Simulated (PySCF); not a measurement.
Some computed properties have been withheld. Give your best values.

Species: C4H13NOSi.
InChI=1S/C4H13NOSi/c1-3-6-7(5)4-2/h7H,3-5H2,1-2H3/t7-/m0/s1

Conformer (atom-mapped SMILES and torsion angles): `[CH3:1][CH2:2][O:3][Si@H:4]([NH2:5])[CH2:6][CH3:7]`: C1–C2–O3–Si4 134°, C2–O3–Si4–N5 62°, O3–Si4–C6–C7 -61°, H–N5–Si4–O3 -177°, H–N5–Si4–O3 47°.

```csv
property,level,value
point group of the GFN2-xTB geometry,GFN2-xTB,C1
"rotational constants A, B, C of the GFN2-xTB geometry",GFN2-xTB,?
dipole moment,PBE0/def2-SVPD,1.20 D
HOMO energy,PBE0/def2-SVPD,-7.30 eV
LUMO energy,PBE0/def2-SVPD,?
lowest singlet excitation,TDDFT PBE0/def2-SVPD,?
strongest line among the 6 lowest singlet transitions,TDDFT PBE0/def2-SVPD,"S6 at 7.80 eV (159 nm, f = 0.029)"
lowest triplet excitation (Tamm–Dancoff),TDA PBE0/def2-SVPD,6.23 eV
static isotropic polarisability,PBE0/def2-SVPD,86.5 au
electronic spatial extent ⟨r²⟩ about the centre of nuclear charge,PBE0/def2-SVPD,?
13C chemical shifts (computed TMS as zero) by class,GIAO PBE0/pcSseg-1,"61.0 (1 C), 21.5 (1 C), 9.4 (1 C), 9.0 (1 C) ppm"
1H chemical shifts (computed TMS as zero) by class,GIAO PBE0/pcSseg-1,?
"isotropic shieldings of nuclei other than C and H, by class",GIAO PBE0/pcSseg-1,"241 (1 N), 290 (1 O), 364 (1 Si) ppm"
```

Electronic properties: PySCF, gas phase, density fitting. NMR classes are plain means over equivalent atoms (diastereotopic ones count apart unless rotation or inversion swaps them), as if these changed places fast; in this geometry the members of some classes differ.

Question: Give the lowest singlet excitation.

Answer: 6.55 eV (189 nm, f = 0.025).

Question: The 1H chemical shifts (computed TMS as zero) by class?

Answer: 4.97 (1 H), 4.07 (1 H), 4.04 (1 H), 1.30 (3 H), 1.05 (3 H), 0.96 (1 H), 0.33 (2 H), 0.29 (1 H) ppm.

Question: The electronic spatial extent ⟨r²⟩ about the centre of nuclear charge?

Answer: 1218 bohr².

Question: Give the LUMO energy.

Answer: 0.53 eV.

Question: The rotational constants A, B, C of the GFN2-xTB geometry?

Answer: 2.349, 1.557, 1.058 GHz.

The vertical singlet–triplet gap S1 − T1 is 0.32 eV (TDDFT singlet less Tamm–Dancoff triplet; S1: HOMO→LUMO, weight 0.84; T1: HOMO→LUMO, weight 0.73). The dipole equals about 4.0 × 10⁻³⁰ C·m (1 D = 3.33564 × 10⁻³⁰ C·m). The rotational constants make it an asymmetric top with κ = (2B − A − C)/(A − C) = -0.23, nearer the prolate limit (−1). The polarisability is 12.81 Å³ as a volume (1 au = 0.148185 Å³), or 1.31 au for each of the 66 electrons. A dipole of 1.20 D is allowed in C1, and pure rotational transitions are dipole-allowed. With B = h/(8π²I), that is 505.379 GHz u Å² over I, the principal moments of inertia are 215.1, 324.7 and 477.8 u Å² (most abundant isotopes).

For the TDDFT job (PBE0/def2-SVPD), hardware: Intel Xeon Platinum 8488C, one thread, shared host with 192 logical CPUs at a one-minute load of 134. Cost: 66 s wall (with the writing of density and orbital grids), 1.0 GiB resident at most.

One conformer stands for the species.
